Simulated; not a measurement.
The same ligand exchange along the group B, Al, In.

Calculated with an electronic-structure code (gas phase, PBE0-D4/def2-TZVP geometries, no zero-point term in ΔE). CCSD(T)/CBS is the MP2 limit (def2-TZVPP, def2-QZVPP) plus CCSD(T) − MP2 in def2-TZVPP, frozen cores. This one scheme is used for every species. Functionals use def2-TZVPP. Elements past krypton have def2 core potentials. For Br, In outer-core shells are correlated without core-valence functions, which leaves a few kJ/mol of doubt a bond. Scalar relativity is left out up to krypton.

```json
{"reaction": "`CB(Cl)Br` + HBr → `ClB(Br)Br` + CH₄", "CCSD(T)/def2-SVP (kJ/mol)": "-59", "ωB97M-V (kJ/mol)": "-55", "PBE0-D4 (kJ/mol)": "-58", "PBE-D4 (kJ/mol)": "-61"}
{"reaction": "`[CH3][Al]([Cl])[Br]` + HBr → `[Cl][Al]([Br])[Br]` + CH₄", "CCSD(T)/def2-SVP (kJ/mol)": "-153", "ωB97M-V (kJ/mol)": "-147", "PBE0-D4 (kJ/mol)": "-149", "PBE-D4 (kJ/mol)": "-144"}
{"reaction": "`[CH3][In]([Cl])[Br]` + HBr → `[Cl][In]([Br])[Br]` + CH₄", "CCSD(T)/def2-SVP (kJ/mol)": "-140", "ωB97M-V (kJ/mol)": "-132", "PBE0-D4 (kJ/mol)": "-134", "PBE-D4 (kJ/mol)": "-128"}
```

Question: Give the CCSD(T)/CBS values in the same order. (An estimate is asked.)

Answer: The calculation gave: -59, -153, -133 kJ/mol.

Largest T1 diagnostic: 0.011, for `[CH3][In]([Cl])[Br]`.

Wall times of runs on species here (2 to 7 atoms): PBE-D4/def2-TZVPP single point (8 runs), 0.3 to 7.5 s each; PBE0-D4/def2-TZVP vibrational analysis (8 runs), 1.7 s to 5 min each. They ran on 2 to 4 threads of various AMD EPYC and Arm Neoverse processors (where recorded). Some hosts were shared with other jobs. The program was a development build.
